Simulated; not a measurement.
Cost and result for the atomization energy of CH6AlGaS (`[CH3][AlH][S][GaH2]`) (10 atoms, 9 bonds).

```xyz
10

C     1.995    1.014   -0.733
Al    0.406   -0.047   -0.373
S    -0.917    0.587    1.252
Ga   -2.482   -0.965    1.175
H     2.898    0.400   -0.644
H     2.095    1.865   -0.057
H     1.980    1.395   -1.760
H     0.028   -1.343   -1.204
H    -2.385   -2.101    0.108
H    -3.618   -0.805    2.236
```

Total charge 0; spin multiplicity 1. Correlated methods include outer-core shells of Ga, which these sets cover unevenly. Scalar relativity is left out up to krypton. The geometry is a stationary point of PBE0-D4/def2-TZVP. It is one conformer, not always the lowest. Program: an electronic-structure code. All runs use 4 threads of an AMD EPYC 9R14 on a shared host. Times are those of one run each, without the atoms' runs, and a repeat can differ threefold. Electronic energies, without spin–orbit coupling; frozen cores. CCSD(T)/CBS adds CCSD(T) − MP2 in def2-TZVPP to the MP2 limit, and its time is that of the two runs behind it. T1 = 0.012. With those shells the extrapolation isn't a true limit. B3LYP takes the VWN-RPA correlation (the form of Gaussian; ORCA's B3LYP/G). HSE06 is the plane-wave form, built on full-range PBE exchange.

CCSD(T)/CBS is a level of theory with its own doubt, some kJ/mol a heavy atom from the limit and from the frozen cores, so smaller differences don't rank the functionals.

| level | functions | wall time |
| --- | --- | --- |
| LDA (SPW92)/def2-TZVPP | 247 | 1 s |
| BLYP-D4/def2-TZVPP | 247 | 1.4 s |
| HSE06-D4/def2-TZVPP | 247 | 2.7 s |
| CAM-B3LYP-D4/def2-TZVPP | 247 | 2.8 s |
| r2SCAN-D4/def2-TZVPP (with forces) | 247 | 3.3 s |
| B3LYP-D4/def2-TZVPP (with forces) | 247 | 3.4 s |
| CCSD(T)/def2-SVP | 112 | 3.5 s |
| r2SCANh-D4/def2-TZVPP | 247 | 3.5 s |
| PBE-QIDH/def2-TZVPP | 247 | 3.7 s |
| ωB97M-V/def2-TZVPP (with forces) | 247 | 7.5 s |
| MP2/def2-QZVPP | 466 | 13 s |
| CCSD(T)/def2-TZVPP | 247 | 73 s |
| CCSD(T)/CBS(def2) | – | 86 s |

Problem. What atomization energy does each give, and how far from CCSD(T)/CBS? (An estimate is asked.)

Solution. The program gave:
| level | atomization (kcal/mol) | difference from CCSD(T)/CBS | per bond |
| --- | --- | --- | --- |
| LDA (SPW92)/def2-TZVPP | 812.8 | 81.4 | 9.0 |
| BLYP-D4/def2-TZVPP | 714.5 | -16.9 | -1.9 |
| HSE06-D4/def2-TZVPP | 724.9 | -6.5 | -0.7 |
| CAM-B3LYP-D4/def2-TZVPP | 726.9 | -4.5 | -0.5 |
| r2SCAN-D4/def2-TZVPP (with forces) | 733.9 | 2.5 | 0.3 |
| B3LYP-D4/def2-TZVPP (with forces) | 723.0 | -8.4 | -0.9 |
| CCSD(T)/def2-SVP | 689.3 | -42.1 | -4.7 |
| r2SCANh-D4/def2-TZVPP | 731.2 | -0.2 | 0.0 |
| PBE-QIDH/def2-TZVPP | 725.9 | -5.5 | -0.6 |
| ωB97M-V/def2-TZVPP (with forces) | 730.1 | -1.3 | -0.1 |
| MP2/def2-QZVPP | 728.2 | -3.2 | -0.4 |
| CCSD(T)/def2-TZVPP | 715.2 | -16.2 | -1.8 |
| CCSD(T)/CBS(def2) | 731.4 | 0.0 | 0.0 |

In def2-TZVPP, CCSD(T) changes the Hartree–Fock value by +164.4 kcal/mol (the triples alone add +9.0 kcal/mol) and MP2 changes it by +167.9 kcal/mol; breaking electron pairs costs correlation energy, which Hartree–Fock lacks. The D4 term adds +8.7 kcal/mol with B3LYP and +4.6 kcal/mol with PBE0; it sums over pairs of atoms, weighted by their polarisabilities, and B3LYP, whose exchange is more repulsive, gets the larger term. From BLYP to BHLYP (50 % exact exchange), in def2-TZVPP and without D4, the atomization energy moves by +3.4 kcal/mol.
